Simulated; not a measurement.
Fr40+, configuration [Kr] 4d10 4f1.

All-electron calculation, scalar-relativistic Kohn-Sham, SCAN, spin-polarised, spherical densities, finite nucleus; open shells are filled with parallel spins first (spin-orbit coupling, left out, can overturn this in heavy ions); meta-GGA in the generalised Kohn-Sham scheme; Fermi nuclear charge, rms radius 5.6951 fm. Program: a radial shooting solver on a logarithmic mesh with Libxc functionals.

Energy parts (eV):
total: -634047.82
kinetic: 733220.79
electron-nucleus: -1510469.42
Hartree: 153000.66
exchange-correlation: -9799.85

Orbitals (lengths in bohr, moments of r in powers of bohr; r(max) is where P^2 peaks; r(90%) holds 90 % of the orbital's charge):
orbital  occ.  eigenvalue (eV)      <r>    r(max)  r(90%)
1s down     1        -103107.9  0.01480  0.008953  0.0273
1s up       1        -103107.9  0.01480  0.008953  0.0273
2s up       1        -20275.76  0.06220   0.05249  0.0969
2s down     1        -20275.64  0.06220   0.05249  0.0969
2p up       3        -17401.47  0.05719   0.04426  0.0935
2p down     3        -17401.37  0.05719   0.04426  0.0934
3s up       1        -6274.451   0.1595    0.1478   0.234
3s down     1        -6272.373   0.1595    0.1478   0.234
3p up       3        -5457.540   0.1623    0.1492   0.242
3p down     3        -5455.292   0.1622    0.1491   0.242
3d up       5        -4692.758   0.1472    0.1219   0.227
3d down     5        -4690.958   0.1472    0.1219   0.227
4s up       1        -2635.874   0.3308    0.3213   0.469
4s down     1        -2632.918   0.3309    0.3213   0.469
4p up       3        -2345.803   0.3469    0.3368   0.496
4p down     3        -2343.050   0.3471    0.3368   0.496
4d up       5        -2044.415   0.3489    0.3339   0.509
4d down     5        -2041.533   0.3491    0.3340   0.509
4f up       1        -1749.801   0.3258    0.2790   0.486

The highest occupied level is 4f up at -1749.8 eV. The electron density at the nucleus is 4.454e+06 e/bohr^3 (large components only).

Empty levels of this run are not shown, since the potential may be unsettled where no density lies.

Run time: the run behind this took 0.24 s of wall time on one thread (processor not recorded).
